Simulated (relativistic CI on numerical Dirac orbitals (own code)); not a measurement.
**The 6d ions of charge 6+**

These numbers are calculated, not measured: Dirac-Coulomb-Breit CI, separate exchange-only KLI orbitals for each configuration, QED by a radiative potential, valence Slater integrals scaled by 0.75 (own radial code, finite nucleus).

Each species is treated in one configuration, given outside its closed core, with all valence electrons in the open shell. Radial values are for the open shell of highest l, unscaled and averaged over j; ζ includes the Breit term. Labels give the leading LS character, summed over repeated terms.

| Ion | Configuration | Its lowest level | LS weight (%) | g_J | g√(J(J+1)) | ⟨r⟩ (bohr) | ⟨r²⟩ (bohr²) | Next level | E (cm⁻¹) |
| --- | --- | --- | --- | --- | --- | --- | --- | --- | --- |
| Bh6+ | 6d | 2D_3/2 | 100 | 0.799 | 1.55 | 1.696 | 3.223 | 2D_5/2 | 18627 |
| Hs6+ | 6d2 | 3F_2 | 80 | 0.742 | 1.82 | 1.65 | 3.051 | 3P_0 | 14136 |
| Mt6+ | 6d3 | 4F_3/2 | 59 | 0.632 | 1.22 | 1.605 | 2.887 | 4F_5/2 | 16998 |
| Ds6+ | 6d4 | 3P_0 | 55 |  | 0.00 | 1.562 | 2.735 | 5D_1 | 18309 |
| Rg6+ | 6d5 | J = 5/2 (mixed) | 30 | 1.469 | 4.35 | 1.521 | 2.595 | J = 5/2 (mixed) | 18716 |
| Cn6+ | 6d6 | J = 4 (mixed) | 42 | 1.299 | 5.81 | 1.482 | 2.465 | J = 2 (mixed) | 5674.5 |

Timing: 6 timed runs behind this took 0.25 to 0.27 s of wall time each (median 0.26 s), on one thread (processor not recorded).
